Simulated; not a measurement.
Gd3+, 61 electrons, occupied as [Kr] 4d10 4f8 5s2 5p5 (not the ground configuration). All-electron calculation, Dirac Kohn-Sham, LDA (Slater exchange, Perdew-Wang correlation), spin-unpolarised, spherical densities, point nucleus; open shells fill j = l - 1/2 first. Program: a radial shooting solver on a logarithmic mesh with Libxc functionals.

Normalised radial functions P(r) = r R(r) (large component), r in bohr:

```
   r/bohr * 5p1/2, o 5p3/2 (the largest magnitude, 0.948, reaches the edge; | marks zero, & curves that meet)
 0.002391                             &
 0.002761                             &
 0.003163                             &
 0.003624                             &
 0.004185                             o*
 0.004795                             o*
 0.005538                             o*
 0.006345                             |&
 0.007269                             |&
 0.008395                             |&
 0.009618                             |o*
  0.01111                             |o*
  0.01273                             | &
  0.01458                             | o*
  0.01684                             |  &
  0.01929                             |  o*
  0.02228                             |   &
  0.02552                             |   o*
  0.02924                             |    o*
  0.03377                             |    o*
  0.03869                             |     &
  0.04468                             |     &
  0.05119                             |     &
  0.05865                             |     &
  0.06774                             |   *o
   0.0776                             | *o
  0.08891                             *o
   0.1027                          * o|
   0.1176                        *o   |
   0.1359                     * o     |
   0.1557                    *o       |
   0.1783                    &        |
   0.2059                     &       |
   0.2359                       o *   |
   0.2725                            o|*
   0.3122                             |   o *
   0.3577                             |        o*
   0.4131                             |           o *
   0.4732                             |            o*
   0.5465                             |         * o
   0.6262                             |   *  o
   0.7174                          *  o
   0.8285                 *  o        |
   0.9492          *  o               |
    1.096    *  o                     |
    1.256  *o                         |
    1.439  *o                         |
    1.662     o*                      |
    1.904         o*                  |
    2.199             o *             |
    2.519                  o *        |
    2.886                      o*     |
    3.333                         o*  |
    3.818                           o*|
     4.41                            &|
    5.052                             &
```

5p1/2: eigenvalue -53.977 eV, 3 radial nodes at r = 0.0900, 0.268, 0.678 bohr, <r> = 1.49 bohr, 90 % of the charge inside 2.17 bohr. 5p3/2: eigenvalue -49.566 eV, 3 radial nodes at r = 0.0967, 0.283, 0.715 bohr, <r> = 1.58 bohr, 90 % of the charge inside 2.30 bohr.

Cost: the run behind this took 0.13 s on one thread (processor not recorded).
